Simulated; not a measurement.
Dispersion coefficients C6 (hartree bohr^6) between ground-configuration atoms and ions, from the Casimir-Polder integral (3/pi) of alpha_A(iw) alpha_B(iw). All-electron calculation, scalar-relativistic Kohn-Sham, LDA (Slater exchange, Perdew-Wang correlation), spin-polarised, spherical densities, finite nucleus; open shells are filled with parallel spins first (spin-orbit coupling, left out, can overturn this in heavy ions); Fermi nuclear charge, rms radius of each element as measured or else 0.836 A^(1/3) + 0.57 fm. Program: a radial shooting solver on a logarithmic mesh with Libxc functionals. Response by self-consistent Sternheimer equations with the Hartree and adiabatic LDA kernel, the relativistic mass of each level held fixed and spin-orbit coupling left out. For heavy and open-shell atoms this level of theory can miss by tens of per cent.

C6,Te+,N,As,Ag2+,Cs,Au+
Te+,188.3,,,,,
N,72.51,28.01,,,,
As,226.9,86.71,282.1,,,
Ag2+,73.64,28.71,83.40,32.72,,
Cs,727.3,272.6,993.7,234.8,5802,
Au+,139.2,53.94,162.5,58.28,491.7,106.7

Static polarisabilities (bohr^3): Te+ ([Kr] 4d10 5s2 5p3) 22.23, N ([He] 2s2 2p3) 8.191, As ([Ar] 3d10 4s2 4p3) 33.23, Ag2+ ([Kr] 4d9) 6.280, Cs ([Xe] 6s1) 355.1, Au+ ([Xe] 4f14 5d10) 14.24. The combination rule 2 Ca Cb / ((alpha_b/alpha_a) Ca + (alpha_a/alpha_b) Cb) gives 72.55 for N-Te+, against 72.51 from the integral.

Time and hardware: 6 timed runs behind this took 0.46 to 7.5 s of wall time each (median 2.4 s), on one thread (processor not recorded).
